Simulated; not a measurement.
The mean radii <r> (bohr) of the occupied orbitals of an atom or ion are listed with their occupations. Method: Dirac Kohn-Sham, BLYP, spin-unpolarised, spherical densities, finite nucleus; Fermi nuclear charge, rms radius of each element as measured or else 0.836 A^(1/3) + 0.57 fm; computed with a radial shooting solver on a logarithmic mesh with Libxc functionals.

orbital  occ.      <r>
1s1/2       2  0.01181
2s1/2       2  0.04864
2p1/2       2  0.03875
2p3/2       4  0.05027
3s1/2       2   0.1262
3p1/2       2   0.1177
3p3/2       4   0.1374
3d3/2       4   0.1177
3d5/2       6   0.1233
4s1/2       2   0.2562
4p1/2       2   0.2510
4p3/2       4   0.2806
4d3/2       4   0.2676
4d5/2       2   0.2753

Name the element and its charge. Open shells, if any, fill j = l - 1/2 first.

Answer. Z = 101, mendelevium, charge +59: Md59+ in [Kr] 4d6. The 1s radius gives Z: for a bare nucleus <r> = (2 gamma + 1)/(2Z) with gamma = sqrt(1 - (Z/c)^2), 0.01164 bohr for Z = 101, and screening makes it slightly larger (0.01181 here). The occupations add up to 42, and the charge is Z minus that.

Run time: the calculation behind this needed 0.1 s on one thread (processor not recorded).
